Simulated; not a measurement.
Gas-phase electronic energies from the program, PBE0-D4/def2-TZVP geometries. CCSD(T)/CBS adds triple-zeta CCSD(T) − MP2 to the extrapolated MP2 energy (def2 sets, frozen cores). This one scheme is used for every species. One conformer a species, not always the lowest.

Consider the substitution at a C–N bond: `BN(C)[SiH2]C` + `O=CO` → `COC=O` + `BN[SiH2]C`.

`BN(C)[SiH2]C`:

Z-matrix (Å, degrees):
```
C
N 1 1.458
H 1 1.095 2 111.1
H 1 1.095 2 111.4 3 -120.1
H 1 1.090 2 109.8 3 120.0
Si 2 1.756 1 116.3 3 57.3
B 2 1.395 1 121.6 3 -123.0
C 6 1.865 2 111.3 1 65.9
H 6 1.491 2 107.6 1 -53.3
H 6 1.481 2 108.0 1 -171.9
H 7 1.200 2 119.4 1 0.1
H 7 1.198 2 119.3 1 -179.8
H 8 1.093 6 110.1 2 -179.5
H 8 1.093 6 110.9 2 60.9
H 8 1.092 6 111.6 2 -60.0
```

`O=CO`:

Z-matrix (Å, degrees):
```
C
O 1 1.194
O 1 1.335 2 125.1
H 1 1.099 2 125.1 3 -180.0
H 3 0.969 1 107.3 2 0.0
```

`COC=O`:

Cartesian coordinates in Å:
```
C 0.464 -0.022 0.915
O 0.582 0.277 -0.476
C -0.514 0.058 -1.197
O -1.555 -0.356 -0.779
H 0.220 -1.075 1.060
H 1.433 0.209 1.351
H -0.316 0.588 1.372
H -0.315 0.319 -2.247
```

`BN[SiH2]C`:

Z-matrix (Å, degrees):
```
Si
N 1 1.750
C 1 1.864 2 111.8
H 1 1.489 2 108.3 3 -120.2
H 1 1.483 2 106.7 3 121.6
B 2 1.397 1 126.8 3 -107.1
H 2 1.011 1 116.6 3 72.0
H 3 1.093 1 110.5 2 -178.9
H 3 1.092 1 110.8 2 61.1
H 3 1.093 1 111.1 2 -59.1
H 6 1.199 2 119.8 1 179.0
H 6 1.198 2 119.0 1 -0.9
```

| level | ΔE (kJ/mol) |
| --- | --- |
| MP2/def2-TZVPP | 11.4 |
| CCSD/def2-TZVPP | 6.6 |

What does CCSD(T)/CBS give? (An estimate is asked.)

The calculation gave: +8.1 kJ/mol. The listed levels differ from it by 3.3, -1.5 kJ/mol.

Largest T1 diagnostic among the species: 0.016.

In def2-TZVPP, CCSD(T) changes the Hartree–Fock value by +15.0 kJ/mol (the triples alone add +1.5 kJ/mol) and MP2 changes it by +18.3 kJ/mol. The D4 term adds +6.3 kJ/mol with B3LYP and +3.6 kJ/mol with PBE0; it sums over pairs of atoms, weighted by their polarisabilities, and B3LYP, whose exchange is more repulsive, gets the larger term.

B3LYP here is the variant with VWN-RPA as its local correlation; programs differ in this.

CCSD(T)/CBS has its own doubt, a few kJ/mol and more with outer-core shells, so smaller differences from it don't rank the levels.

Wall times of runs on species here (5 to 15 atoms): PBE0-D4/def2-TZVPP single point (4 runs), 1.6 to 5 s each on 2 to 4 threads; PBE0-D4/def2-TZVP relaxation (4 runs), 11 to 37 s each on 2 to 4 threads; CCSD(T)/def2-TZVPP single point (4 runs), 3.9 s to 13 min each on 2 to 4 threads, plus one NVIDIA H100 GPU for one of the runs; PBE0-D4/def2-TZVP vibrational analysis (4 runs), 51 s to 3.8 min each on 2 to 4 threads. They ran on AMD EPYC or Arm Neoverse V2 (where recorded). Some hosts and some GPUs were shared, and the program was a development build.
